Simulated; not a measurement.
Ionisation ladder of neodymium, from Nd I to Nd XXII. Each ion is in the ground configuration listed by NIST, and IE = E(next ion) - E(this ion). Method: Dirac Kohn-Sham, exchange-only PBE, spin-unpolarised, spherical densities, finite nucleus; open shells fill j = l - 1/2 first; Fermi nuclear charge, rms radius 4.9123 fm; computed with a radial shooting solver on a logarithmic mesh with Libxc functionals.

\begin{tabular}{lrrrrrrr}
species & configuration & IE, Delta-SCF (eV) & -e(HOMO) (eV) & HOMO & IE, NIST (eV) & kind & error (eV) \\ \hline
Nd I & [Xe] 4f4 6s2 & 5.247 & 0.873 & 4f5/2 & 5.525 & exp. & -0.278 \\
Nd II & [Xe] 4f4 6s1 & 10.438 & 6.635 & 4f5/2 & 10.78 & semi-emp. & -0.345 \\
Nd III & [Xe] 4f4 & 21.247 & 13.500 & 4f5/2 & 22.09 & semi-emp. & -0.843 \\
Nd IV & [Xe] 4f3 & 38.819 & 29.561 & 4f5/2 & 40.60 & semi-emp. & -1.781 \\
Nd V & [Xe] 4f2 & 66.776 & 48.491 & 4f5/2 & - &  & - \\
Nd VI & [Kr] 4d10 4f2 5s2 5p5 & 80.558 & 63.810 & 4f5/2 & 84 & theory & -3.442 \\
Nd VII & [Kr] 4d10 4f2 5s2 5p4 & 94.806 & 79.837 & 4f5/2 & 99 & theory & -4.194 \\
Nd VIII & [Kr] 4d10 4f2 5s2 5p3 & 109.48 & 96.526 & 4f5/2 & 114 & theory & -4.5 \\
Nd IX & [Kr] 4d10 4f2 5s2 5p2 & 129.52 & 113.84 & 4f5/2 & 136 & theory & -6.5 \\
Nd X & [Kr] 4d10 4f2 5s2 5p1 & 145.50 & 132.18 & 4f5/2 & 152 & theory & -6.5 \\
Nd XI & [Kr] 4d10 4f2 5s2 & 164.34 & 151.10 & 4f5/2 & 168 & theory & -3.7 \\
Nd XII & [Kr] 4d10 4f1 5s2 & 191.87 & 177.85 & 4f5/2 & 195 & theory & -3.1 \\
Nd XIII & [Kr] 4d10 5s2 & 224.97 & 215.73 & 5s1/2 & 221 & theory & +4.0 \\
Nd XIV & [Kr] 4d10 5s1 & 243.72 & 234.28 & 5s1/2 & 243.0 & semi-emp. & +0.7 \\
Nd XV & [Kr] 4d10 & 387.82 & 371.60 & 4d5/2 & 389 & theory & -1.2 \\
Nd XVI & [Kr] 4d9 & 420.74 & 404.16 & 4d5/2 & 420 & theory & +0.7 \\
Nd XVII & [Kr] 4d8 & 454.34 & 437.42 & 4d5/2 & 453 & theory & +1.3 \\
Nd XVIII & [Kr] 4d7 & 488.62 & 471.37 & 4d5/2 & 489 & theory & -0.4 \\
Nd XIX & [Kr] 4d6 & 523.56 & 505.98 & 4d5/2 & 522 & theory & +1.6 \\
Nd XX & [Kr] 4d5 & 559.16 & 541.25 & 4d5/2 & 562 & theory & -2.8 \\
Nd XXI & [Kr] 4d4 & 600.98 & 582.59 & 4d3/2 & 602 & theory & -1.0 \\
Nd XXII & [Kr] 4d3 & 638.16 & 619.46 & 4d3/2 & 638 & theory & +0.2 \\
\end{tabular}

Reference values: NIST Atomic Spectra Database (exp. = measured, semi-emp. = semi-empirical, theory = theoretical value adopted there). Errors are taken from the NIST values before rounding. The ionisation energy per charge of the ion left behind rises most, in proportion, at Nd XV ([Kr] 4d10), from 17.408 to 25.855 eV. Against the entries that are not theoretical the mean signed error is -3.2 % and the largest -5.0 %. Spin polarisation and multiplet splitting are left out, so open shells lie too high by an amount that depends on their filling.

Beside tabulated values, note that spin-unpolarised runs miss the spin-polarisation part of the exchange energy of open shells. No tabulated value is given for the 4+ ions of Nd, Pm and Eu to Yb, where it belongs to another shell than the one emptied here.

Time and hardware: 23 timed runs behind this took 0.08 to 0.18 s of wall time each (median 0.11 s), on one thread (processor not recorded).
